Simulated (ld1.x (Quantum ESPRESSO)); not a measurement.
# Building the ultrasoft potential for Se (LDA (PZ), scalar-relativistic).

Input for ld1.x (Quantum ESPRESSO) 7.5:

```
&input
   title='Se', zed=34., rel=1, dft='PZ', iswitch=3,
   config='[Ar] 3d10 4s1.75 4p4.25',
   nld=3, rlderiv=1.30, eminld=-18.0, emaxld=5.0, deld=0.04
 /
 &inputp
   pseudotype=3, tm=.true., lloc=-2, rcloc=0.55,
   nlcc=.true.,
   which_augfun='PSQ', rmatch_augfun_nc=.true.,
   file_pseudopw='Se.UPF', file_wfcaegen='ae.wfc', file_wfcncgen='nc.wfc', file_beta='beta', file_chi='chi', file_wfcusgen='us.wfc'
 /
6
3S  1  0   2.00   0.00  0.80  1.00  0.0
4S  2  0   1.75   0.00  0.80  1.00  0.0
3P  2  1   6.00   0.00  1.00  1.20  0.0
4P  3  1   4.25   0.00  1.00  1.20  0.0
3D  3  2  10.00   0.00  0.50  0.65  0.0
3D  3  2   0.00  -3.50  0.50  0.65  0.0
 &test
   configts(1)='3s2 3p6 3d10 4s1.75 4p4.25'
 /
```

Command:

```bash
ld1.x < Se.in > Se.out
```

The program printed (shortened: banner, matrices, multipoles, cross overlaps and the repeated all-electron block are left out):

```
[... start of the log left out ...]
     s(3D/3D) =  1.000000  <r> =   0.6309  <r2> =    0.4983  r(max) =   0.4487
     s(4S/4S) =  1.000000  <r> =   1.7844  <r2> =    3.6651  r(max) =   1.5085
     s(4P/4P) =  1.000000  <r> =   2.2842  <r2> =    6.1737  r(max) =   1.7970

     ------------------------ End of All-electron run ------------------------

     --------------------- Generating US pseudopotential ---------------------

      Generating local potential from pseudized AE potential:
      Matching radius rcloc =   0.5500
      Enforcing V''(0)=0 (lloc=-2)

      Local pseudo, rcloc= 0.548 Estimated cut-off energy=   102.18 Ry

      Computing core charge for nlcc:

       r > 0.26 : true rho core
       r < 0.26 : rho core = a sin(br)/r    a= 135.39  b=  10.06

      Integrated core pseudo-charge :   4.89
      Wfc-us  3S rcutus= 0.999  Estimated cut-off energy=    55.17 Ry
      Wfc-us  4S rcutus= 0.999  Estimated cut-off energy=   113.85 Ry
      Wfc-us  3P rcutus= 1.190  Estimated cut-off energy=    61.84 Ry
      Wfc-us  4P rcutus= 1.190  Estimated cut-off energy=    47.72 Ry
      Wfc-us  3D rcutus= 0.653  Estimated cut-off energy=   267.50 Ry
      Wfc-us  3D rcutus= 0.653  Estimated cut-off energy=   269.09 Ry

     Q pseudized with Bessel functions
     Expected ecutrho=    1664.1176 due to l1=  2   l2=  2

 %%%%%%%%%%%%%%%%%%%%%%%%%%%%%%%%%%%%%%%%%%%%%%%%%%%%%%%%%%%%%%%%%%%%%%%%%%%%%%
     Error in routine chargeps (1):
     negative rho
 %%%%%%%%%%%%%%%%%%%%%%%%%%%%%%%%%%%%%%%%%%%%%%%%%%%%%%%%%%%%%%%%%%%%%%%%%%%%%%

     stopping ...
```

The run stopped because the spherical valence density built from the smooth waves and the augmentation charge turned negative at some radius.

The run took about 0.13 s on one core of a shared server CPU.
